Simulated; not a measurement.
Nudged elastic band run: Si20H8Cl

Input file:

```yaml
crystal:
  lattice:
    - [7.67918, 0.0, 0.0]
    - [0.0, 15.358359, 0.0]
    - [0.0, 0.0, 17.2555]
  atoms:
    - { symbol: H, position: [0.409392, 0.0, 0.0579525] }
    - { symbol: H, position: [0.090608, 0.0, 0.0579525] }
    - { symbol: H, position: [0.909392, 0.0, 0.0579525] }
    - { symbol: H, position: [0.590608, 0.0, 0.0579525] }
    - { symbol: H, position: [0.409392, 0.25, 0.0579525] }
    - { symbol: H, position: [0.090608, 0.25, 0.0579525] }
    - { symbol: H, position: [0.909392, 0.25, 0.0579525] }
    - { symbol: H, position: [0.590608, 0.25, 0.0579525] }
    - { symbol: H, position: [0.409392, 0.5, 0.0579525] }
    - { symbol: H, position: [0.090608, 0.5, 0.0579525] }
    - { symbol: H, position: [0.909392, 0.5, 0.0579525] }
    - { symbol: H, position: [0.590608, 0.5, 0.0579525] }
    - { symbol: H, position: [0.409392, 0.75, 0.0579525] }
    - { symbol: H, position: [0.090608, 0.75, 0.0579525] }
    - { symbol: H, position: [0.909392, 0.75, 0.0579525] }
    - { symbol: H, position: [0.590608, 0.75, 0.0579525] }
    - { symbol: Si, position: [0.25, 0.0, 0.1081105] }
    - { symbol: Si, position: [0.75, 0.0, 0.1081105] }
    - { symbol: Si, position: [0.25, 0.25, 0.1081105] }
    - { symbol: Si, position: [0.75, 0.25, 0.1081105] }
    - { symbol: Si, position: [0.25, 0.5, 0.1081105] }
    - { symbol: Si, position: [0.75, 0.5, 0.1081105] }
    - { symbol: Si, position: [0.25, 0.75, 0.1081105] }
    - { symbol: Si, position: [0.75, 0.75, 0.1081105] }
    - { symbol: Si, position: [0.24999031, 0.12505162, 0.18265838] }
    - { symbol: Si, position: [0.74995881, 0.12512135, 0.18467442] }
    - { symbol: Si, position: [0.2499707, 0.37538604, 0.18959263] }
    - { symbol: Si, position: [0.75000564, 0.37468125, 0.18815311] }
    - { symbol: Si, position: [0.2499986, 0.62545661, 0.18272] }
    - { symbol: Si, position: [0.75006295, 0.62464913, 0.18344827] }
    - { symbol: Si, position: [0.24997421, 0.87542085, 0.18932113] }
    - { symbol: Si, position: [0.7499826, 0.87423505, 0.18812465] }
    - { symbol: Si, position: [0.00308954, 0.12383486, 0.25878001] }
    - { symbol: Si, position: [0.4968346, 0.12383563, 0.25881831] }
    - { symbol: Si, position: [-0.00232987, 0.37669515, 0.26956205] }
    - { symbol: Si, position: [0.50231096, 0.37669399, 0.26952705] }
    - { symbol: Si, position: [0.00157749, 0.62201383, 0.25921477] }
    - { symbol: Si, position: [0.49849602, 0.6220385, 0.25914538] }
    - { symbol: Si, position: [-0.001704, 0.87585735, 0.26909946] }
    - { symbol: Si, position: [0.50166391, 0.87586427, 0.26909925] }
    - { symbol: Si, position: [-0.01812599, 0.00406533, 0.34408613] }
    - { symbol: Si, position: [0.51805993, 0.00404947, 0.34413048] }
    - { symbol: Si, position: [0.00182845, 0.24628251, 0.34198581] }
    - { symbol: Si, position: [0.49819399, 0.24631008, 0.34200206] }
    - { symbol: Si, position: [-0.01277363, 0.50495158, 0.34519421] }
    - { symbol: Si, position: [0.51268744, 0.5049818, 0.34508594] }
    - { symbol: Si, position: [0.00442663, 0.74617867, 0.34301693] }
    - { symbol: Si, position: [0.49552408, 0.74615852, 0.34297884] }
    - { symbol: Si, position: [0.24998819, 0.04905119, 0.3836513] }
    - { symbol: Si, position: [0.75002257, 0.03734041, 0.43205733] }
    - { symbol: Si, position: [0.25005592, 0.2004657, 0.4085432] }
    - { symbol: Si, position: [0.74999698, 0.18086218, 0.38485605] }
    - { symbol: Si, position: [0.25001613, 0.53898607, 0.408504] }
    - { symbol: Si, position: [0.74986768, 0.53557649, 0.42907919] }
    - { symbol: Si, position: [0.24997698, 0.69496946, 0.40451194] }
    - { symbol: Si, position: [0.74997971, 0.68161197, 0.38960985] }
    - { symbol: Cl, position: [0.25007549, 0.23382661, 0.52571899] }
    - { symbol: Cl, position: [0.25039845, 0.49523926, 0.52315138] }
basis:
  ecutwfc: 420.0
kpoints:
  mp_grid: { grid: [2, 1, 1] }
hamiltonian:
  xc: pbe
  dispersion: d3bj
  pseudopotentials: { kind: paw, paw: { folder: soft_1 } }
scf:
  occupations: { method: gaussian, width: 0.05 }
  lower_state_search: "off"
neb:
  images: 5
  f_tol: 0.05
  initial_path: idpp
  max_iterations: 46
  constraints:
    - { sites: [0, 1, 2, 3, 4, 5, 6, 7, 8, 9, 10, 11, 12, 13, 14, 15, 16, 17, 18, 19, 20, 21, 22, 23] }
  final_atoms:
    - { symbol: H, position: [0.409392, 0.0, 0.0579525] }
    - { symbol: H, position: [0.090608, 0.0, 0.0579525] }
    - { symbol: H, position: [0.909392, 0.0, 0.0579525] }
    - { symbol: H, position: [0.590608, 0.0, 0.0579525] }
    - { symbol: H, position: [0.409392, 0.25, 0.0579525] }
    - { symbol: H, position: [0.090608, 0.25, 0.0579525] }
    - { symbol: H, position: [0.909392, 0.25, 0.0579525] }
    - { symbol: H, position: [0.590608, 0.25, 0.0579525] }
    - { symbol: H, position: [0.409392, 0.5, 0.0579525] }
    - { symbol: H, position: [0.090608, 0.5, 0.0579525] }
    - { symbol: H, position: [0.909392, 0.5, 0.0579525] }
    - { symbol: H, position: [0.590608, 0.5, 0.0579525] }
    - { symbol: H, position: [0.409392, 0.75, 0.0579525] }
    - { symbol: H, position: [0.090608, 0.75, 0.0579525] }
    - { symbol: H, position: [0.909392, 0.75, 0.0579525] }
    - { symbol: H, position: [0.590608, 0.75, 0.0579525] }
    - { symbol: Si, position: [0.25, 0.0, 0.1081105] }
    - { symbol: Si, position: [0.75, 0.0, 0.1081105] }
    - { symbol: Si, position: [0.25, 0.25, 0.1081105] }
    - { symbol: Si, position: [0.75, 0.25, 0.1081105] }
    - { symbol: Si, position: [0.25, 0.5, 0.1081105] }
    - { symbol: Si, position: [0.75, 0.5, 0.1081105] }
    - { symbol: Si, position: [0.25, 0.75, 0.1081105] }
    - { symbol: Si, position: [0.75, 0.75, 0.1081105] }
    - { symbol: Si, position: [0.24995879, 0.12512135, 0.18467442] }
    - { symbol: Si, position: [0.74999029, 0.12505162, 0.18265838] }
    - { symbol: Si, position: [0.25000562, 0.37468125, 0.18815311] }
    - { symbol: Si, position: [0.74997068, 0.37538604, 0.18959263] }
    - { symbol: Si, position: [0.25006293, 0.62464913, 0.18344827] }
    - { symbol: Si, position: [0.74999858, 0.62545661, 0.18272] }
    - { symbol: Si, position: [0.24998258, 0.87423505, 0.18812465] }
    - { symbol: Si, position: [0.74997419, 0.87542085, 0.18932113] }
    - { symbol: Si, position: [-0.00316542, 0.12383563, 0.25881831] }
    - { symbol: Si, position: [0.50308952, 0.12383486, 0.25878001] }
    - { symbol: Si, position: [0.00231094, 0.37669399, 0.26952705] }
    - { symbol: Si, position: [0.49767011, 0.37669515, 0.26956205] }
    - { symbol: Si, position: [-0.001504, 0.6220385, 0.25914538] }
    - { symbol: Si, position: [0.50157747, 0.62201383, 0.25921477] }
    - { symbol: Si, position: [0.00166389, 0.87586427, 0.26909925] }
    - { symbol: Si, position: [0.49829598, 0.87585735, 0.26909946] }
    - { symbol: Si, position: [0.01805991, 0.00404947, 0.34413048] }
    - { symbol: Si, position: [0.48187399, 0.00406533, 0.34408613] }
    - { symbol: Si, position: [-0.00180603, 0.24631008, 0.34200206] }
    - { symbol: Si, position: [0.50182843, 0.24628251, 0.34198581] }
    - { symbol: Si, position: [0.01268742, 0.5049818, 0.34508594] }
    - { symbol: Si, position: [0.48722635, 0.50495158, 0.34519421] }
    - { symbol: Si, position: [-0.00447594, 0.74615852, 0.34297884] }
    - { symbol: Si, position: [0.50442661, 0.74617867, 0.34301693] }
    - { symbol: Si, position: [0.25002255, 0.03734041, 0.43205733] }
    - { symbol: Si, position: [0.74998817, 0.04905119, 0.3836513] }
    - { symbol: Si, position: [0.24999696, 0.18086218, 0.38485605] }
    - { symbol: Si, position: [0.7500559, 0.2004657, 0.4085432] }
    - { symbol: Si, position: [0.24986766, 0.53557649, 0.42907919] }
    - { symbol: Si, position: [0.75001611, 0.53898607, 0.408504] }
    - { symbol: Si, position: [0.24997969, 0.68161197, 0.38960985] }
    - { symbol: Si, position: [0.74997696, 0.69496946, 0.40451194] }
    - { symbol: Cl, position: [0.75007547, 0.23382661, 0.52571899] }
    - { symbol: Cl, position: [0.75039843, 0.49523926, 0.52315138] }
  order_check: true
```

Command:

```bash
$ dft run input.yaml --threads 4 --pin off --max-ram 10240MiB --backend cpu --events-out ev --progress --plain --runs-dir out
```

Output, in part (warnings, iteration lines):

```
WARN: dispersion: an atom stands within reach of a switch of its C6 between two reference coordination numbers of its element: through that C6 alone, e_disp changes by 0.025 eV or more while the distances to its neighbours run over a stretch of 0.05 Å that contains this geometry (sites counted from …
NEB end point (image 0): max|allowed force component| = 2.483e-2 eV/Å (the criterion of neb.relax_end_points is 1.000e-2)
NEB end point (image 6): max|allowed force component| = 2.483e-2 eV/Å (the criterion of neb.relax_end_points is 1.000e-2)
NEB iter   1: max|band force component| = 2.032e0 eV/Å  barrier→ = 4.5457 eV  barrier← = 4.5457 eV  Δτ_max = 0.2000 Å  (99 SCF iters)
NEB iter   2: max|band force component| = 1.525e0 eV/Å  barrier→ = 3.7346 eV  barrier← = 3.7346 eV  Δτ_max = 0.2000 Å  (59 SCF iters)
NEB iter   3: max|band force component| = 3.353e0 eV/Å  barrier→ = 3.1312 eV  barrier← = 3.1312 eV  Δτ_max = 0.1017 Å  (65 SCF iters)
NEB iter   4: max|band force component| = 6.247e-1 eV/Å  barrier→ = 2.9636 eV  barrier← = 2.9636 eV  Δτ_max = 0.2000 Å  (57 SCF iters)
NEB iter   5: max|band force component| = 1.138e0 eV/Å  barrier→ = 2.7301 eV  barrier← = 2.7301 eV  Δτ_max = 0.1029 Å  (57 SCF iters)
NEB iter   6: max|band force component| = 5.262e-1 eV/Å  barrier→ = 2.5826 eV  barrier← = 2.5826 eV  Δτ_max = 0.2000 Å  (55 SCF iters)
NEB iter   7: max|band force component| = 1.195e0 eV/Å  barrier→ = 2.2053 eV  barrier← = 2.2053 eV  Δτ_max = 0.1039 Å  (53 SCF iters)
NEB iter   8: max|band force component| = 8.339e-1 eV/Å  barrier→ = 1.7831 eV  barrier← = 1.7831 eV  Δτ_max = 0.2000 Å  (50 SCF iters)
[... lines left out ...]
```

The forces met the threshold. The band force fell under the threshold earlier too, but the program's further tests of the path sent the band on. The profile has 2 maxima (images 1, 4) with wells between them (image 2): this band takes more than one step, which may be the mechanism or a detour left from its start path. By the program's own check the climbing image is of a kind that is not told: the force calls were inconclusive, a negative curvature could not be distinguished from the path's own, the only one lies far off the path, or fixed occupations may fill a level only in part (lowest curvatures found: -2.97 and 0.38 eV/Å²). Limits of this set-up: coarse k mesh, thin slab, slab without dipole correction, a typed lattice constant that wasn't relaxed here.

Final band (atoms are numbered from 1 in the order of the input):

```tsv
image	path coordinate (Å)	energy (eV)	Si51–Cl57 (Å)	Si53–Cl58 (Å)	Si52–Cl57 (Å)
0	0.00	0.00	2.09	2.09	4.62
1	2.38	1.17	2.09	2.55	4.62
2	3.88	0.04	2.09	4.13	4.54
3	5.38	0.40	2.16	4.62	3.49
4	6.89	0.57	3.39	4.62	2.19
5	8.39	0.01	4.29	4.61	2.09
6	9.89	0.00	4.62	4.21	2.09
```

Time of the run: 67 min on 4 threads of Arm Neoverse V1, on a shared host, peak memory 7.8 GiB.
